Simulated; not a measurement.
Results of a calculation; reference values are marked as such.
Trend from O3+ to Po3+: ionisation energy by Delta-SCF between NIST ground configurations, and size. Code: a radial shooting solver on a logarithmic mesh with Libxc functionals. Model: non-relativistic Kohn-Sham, r2SCAN, spin-polarised, spherical densities, point nucleus; open shells are filled with parallel spins first (spin-orbit coupling, left out, can overturn this in heavy ions); meta-GGA in the generalised Kohn-Sham scheme.

| species | configuration | IE (eV) | NIST (eV) | kind | -e(HOMO) (eV) | outermost | <r> outermost (bohr) | r at 0.001 e/bohr^3 (bohr) |
|---|---|---|---|---|---|---|---|---|
| O3+ | [He] 2s2 2p1 | 77.190 | 77.414 | exp. | 66.337 (2p) | 2s | 0.988 | 2.33 |
| S3+ | [Ne] 3s2 3p1 | 47.047 | 47.22 | semi-emp. | 41.045 (3p) | 3p | 1.66 | 3.10 |
| Se3+ | [Ar] 3d10 4s2 4p1 | 42.422 | 42.947 | exp. | 37.156 (4p) | 4p | 1.88 | 3.28 |
| Te3+ | [Kr] 4d10 5s2 5p1 | 36.470 | 37.416 | exp. | 32.072 (5p) | 5p | 2.24 | 3.66 |
| Po3+ | [Hg] 6p1 | 34.131 | 36 | theory | 30.068 (6p) | 6p | 2.42 | 3.82 |

Reference values: NIST Atomic Spectra Database (exp. = measured, semi-emp. = semi-empirical, theory = theoretical value adopted there). Relativity is left out here, which matters for elements this heavy. Open shells are spherical and high-spin; term and fine-structure splittings are not resolved.

Run times: 10 timed runs behind this took 0.04 to 0.18 s of wall time each (median 0.11 s), on one thread (processor not recorded).
